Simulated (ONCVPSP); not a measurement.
# Logarithmic derivatives: Pa, ONCV

ONCVPSP 4.0.1 input, shortened (lines: element, Z, core and valence counts, functional; n l f; lmax; l rc ep ncon nbas qcut; lloc lpopt rc5 dvloc0; l nproj debl; icmod fcfact rcfact), PBE, scalar-relativistic:

```
  Pa 91.00   13    5        4      upf
    1    0    2.00
    2    0    2.00
    2    1    6.00
    3    0    2.00
    3    1    6.00
    3    2   10.00
    4    0    2.00
    4    1    6.00
    4    2   10.00
    4    3   14.00
    5    0    2.00
    5    1    6.00
    5    2   10.00
    5    3    2.00
    6    0    2.00
    6    1    6.00
    6    2    1.00
    7    0    2.00
    3
    0    2.20    0.00    4    8    5.70
    1    2.60    0.00    4    7    5.60
    2    4.00    0.00    5    9    4.10
    3    2.10    0.00    3    8    9.10
    3    5    2.10    0.00
    0    2    3.80
    1    3    0.50
    2    2    2.70
    3    0    1.80
    1    0.25    0.00
```

In the p channel the program set the typed energies aside and used -0.823, 0.250, 0.750 Ha.

The phase is arctan(r·R′/R) of the radial function R(r), unwrapped; energies in Ha, scanned from -3 to 5 Ha. A pole is an energy at which the radial function vanishes at the test radius. The pseudo phase is shifted by a multiple of π to meet the all-electron one at the reference energy, and phase errors are pseudo minus all-electron; the curves can meet again beyond the range given. Levels narrower than the energy grid can be missing from the lists of poles.

```tsv
channel	radius (bohr)	reference energy (Ha)	poles, all-electron	poles, pseudo	unbroken range about the reference energy with phases within 0.05 rad	phase error 1 Ha above the reference energy (rad)
s	2.23	-0.15	-1.28, 4.54	-1.28, 3.42	below 3.1	-0.011
p	2.64	-0.82	-0.50, 3.52	-0.50, 3.50, 4.13	below 4.0	+0.000
d	4.06	-0.09	0.07, 1.50, 3.81	0.07, 1.50, 3.60, 4.17	below 3.7	-0.005
f	2.13	-0.09	0.29, 4.83	0.32	-0.4 to 0.8	+0.067
```

Note: ghosts flagged at negative energy: s at -195.7 eV; GHOST(+) flagged for d at 100.7 eV, p at 110.5 eV. A true bound ghost makes a file unfit for plane-wave use.

Phases in the s channel:

```csv
E (Ha),all-electron,pseudo
-2.98,1.193,1.193
-2.54,1.002,1.003
-2.10,-0.011,-0.011
-1.66,-1.343,-1.343
-1.22,-1.593,-1.593
-0.78,-1.710,-1.710
-0.34,-1.811,-1.811
0.10,-1.947,-1.947
0.54,-2.215,-2.217
0.98,-2.951,-2.971
1.42,-3.933,-3.965
1.86,-4.318,-4.345
2.30,-4.474,-4.504
2.74,-4.559,-4.596
3.18,-4.613,-4.669
3.62,-4.652,-4.757
4.06,-4.683,-5.032
4.50,-4.710,-7.420
4.94,-4.735,-7.692
```

The ONCVPSP run behind this took 5.8 s (wall time) on one thread (processor not recorded).
